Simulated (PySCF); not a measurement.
Species: furfural, C₅H₄O₂.
Numbering: `[O:1]=[CH:2][c:3]1[cH:4][cH:5][cH:6][o:7]1` (hydrogens: H8 on C2; H9 on C4; H10 on C5; H11 on C6)

The same species was optimised twice, with GFN2-xTB and with PBE0-D3(BJ)/def2-SVP (PySCF), and the same property calculations (PySCF, gas phase) were run on both structures.

```csv
coordinate,GFN2-xTB,PBE0-D3(BJ)/def2-SVP,change
C4–C5 (Å),1.405,1.420,+0.015
C2–C3 (Å),1.447,1.456,+0.009
C3–C4 (Å),1.380,1.373,-0.007
C6–O7 (Å),1.331,1.338,+0.007
C5–C6 (Å),1.368,1.370,+0.002
O1=C2 (Å),1.206,1.208,+0.002
C3–O7 (Å),1.356,1.357,+0.001
C2–C3–O7 (°),119.2,117.9,-1.3
O1–C2–C3 (°),125.1,123.7,-1.4
C2–C3–C4 (°),131.2,132.3,+1.1
C5–C6–O7 (°),111.2,110.8,-0.4
C4–C3–O7 (°),109.5,109.8,+0.3
C3–O7–C6 (°),107.3,107.5,+0.2
C3–C4–C5 (°),106.2,106.1,-0.1
C4–C5–C6 (°),105.8,105.8,0.0
O1–C2–C3–C4 (°),0,0,0
```

Rotational constants: A = 8280, B = 2063, C = 1651 MHz (GFN2-xTB) against A = 8243, B = 2057, C = 1646 MHz (PBE0-D3(BJ)/def2-SVP). Point groups within 0.08 Å: Cs and Cs.

On the GFN2-xTB structure: HOMO (eV) -7.29 [PBE0/pcSseg-1]; LUMO (eV) -1.84 [PBE0/pcSseg-1]; dipole (D) 3.70 [PBE0/pcSseg-1]; GIAO shielding of O1 (ppm) -302.2 [PBE0/pcSseg-1]; GIAO shielding of C2 (ppm) 4.6 [PBE0/pcSseg-1]; GIAO shielding of C3 (ppm) 26.6 [PBE0/pcSseg-1]; GIAO shielding of C4 (ppm) 62.4 [PBE0/pcSseg-1]; GIAO shielding of C5 (ppm) 67.1 [PBE0/pcSseg-1]; GIAO shielding of C6 (ppm) 34.4 [PBE0/pcSseg-1]; GIAO shielding of O7 (ppm) 28.0 [PBE0/pcSseg-1].

What do these properties become on the PBE0-D3(BJ)/def2-SVP structure?

| property | level | on GFN2-xTB | on PBE0-D3(BJ)/def2-SVP | change |
| --- | --- | --- | --- | --- |
| HOMO (eV) | PBE0/pcSseg-1 | -7.29 | -7.31 | -0.02 |
| LUMO (eV) | PBE0/pcSseg-1 | -1.84 | -1.82 | +0.02 |
| dipole (D) | PBE0/pcSseg-1 | 3.70 | 3.60 | -0.10 |
| energy, GFN2-xTB geometry as zero (kcal/mol) | PBE0/pcSseg-1 | 0.0 | -0.5 | -0.5 |
| GIAO shielding of O1 (ppm) | PBE0/pcSseg-1 | -302.2 | -310.5 | -8.3 |
| GIAO shielding of C2 (ppm) | PBE0/pcSseg-1 | 4.6 | 3.3 | -1.3 |
| GIAO shielding of C3 (ppm) | PBE0/pcSseg-1 | 26.6 | 26.8 | +0.2 |
| GIAO shielding of C4 (ppm) | PBE0/pcSseg-1 | 62.4 | 63.1 | +0.7 |
| GIAO shielding of C5 (ppm) | PBE0/pcSseg-1 | 67.1 | 66.1 | -1.0 |
| GIAO shielding of C6 (ppm) | PBE0/pcSseg-1 | 34.4 | 33.5 | -0.9 |
| GIAO shielding of O7 (ppm) | PBE0/pcSseg-1 | 28.0 | 25.7 | -2.3 |

The heavy atoms differ by 0.010 Å rms after alignment. Among bonds between heavy atoms C4–C5 changes most (+0.015 Å). Changes are differences of the printed values. Neither structure is proved a minimum here.

Conformer computed: `[O:1]=[CH:2][c:3]1[cH:4][cH:5][cH:6][o:7]1`: O1–C2–C3–C4 0°.

Wall time of the runs with 11 atoms in the input: PBE0/pcSseg-1 NMR shielding (2 runs), 8.9 to 9 s each; PBE0-D3(BJ)/def2-SVP geometry optimisation, 33 s. They ran on one thread (processor not recorded). The times give a sense of scale, and aren't a controlled comparison.
